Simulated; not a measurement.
The same hydrolysis along the group B, Al, Ga, In.

Isolated molecules relaxed with PBE0-D4/def2-TZVP; ΔE leaves out vibrations. CCSD(T)/CBS adds triple-zeta CCSD(T) − MP2 to the extrapolated MP2 energy (def2 sets, frozen cores). This one scheme is used for every species. DFT in def2-TZVPP. def2 core potentials past Kr. For Ga, In outer-core shells are correlated without core-valence functions, which leaves a few kJ/mol of doubt a bond. Scalar relativity is left out up to krypton. Each species was taken in one conformer, which may not be the lowest.

```
                                         reaction  revPBE-D4 (kJ/mol)  CCSD/CBS(def2) (kJ/mol)
                  `C=CBCl` + H₂O → `OBCl` + `C=C`                -108                     -112
`C=[CH][AlH][Cl]` + H₂O → `[OH][AlH][Cl]` + `C=C`                -121                     -132
`C=[CH][GaH][Cl]` + H₂O → `[OH][GaH][Cl]` + `C=C`                 -60                      -61
`C=[CH][InH][Cl]` + H₂O → `[OH][InH][Cl]` + `C=C`                 -42                      -41
```

Give the CCSD(T)/CBS values in the same order. (An estimate is asked.)

The program gave: -111, -129, -60, -40 kJ/mol.

Largest T1 diagnostic: 0.015, for `[OH][InH][Cl]`.

Wall-clock times of runs on species here (3 to 8 atoms): revPBE-D4/def2-TZVPP single point (10 runs), 0.2 to 3.3 s each; PBE0-D4/def2-TZVP vibrational analysis (9 runs), 0.8 s to 4.6 min each. They ran on 2 threads of AMD EPYC 7R13 (where recorded). Some hosts were shared with other jobs. The program was a development build.
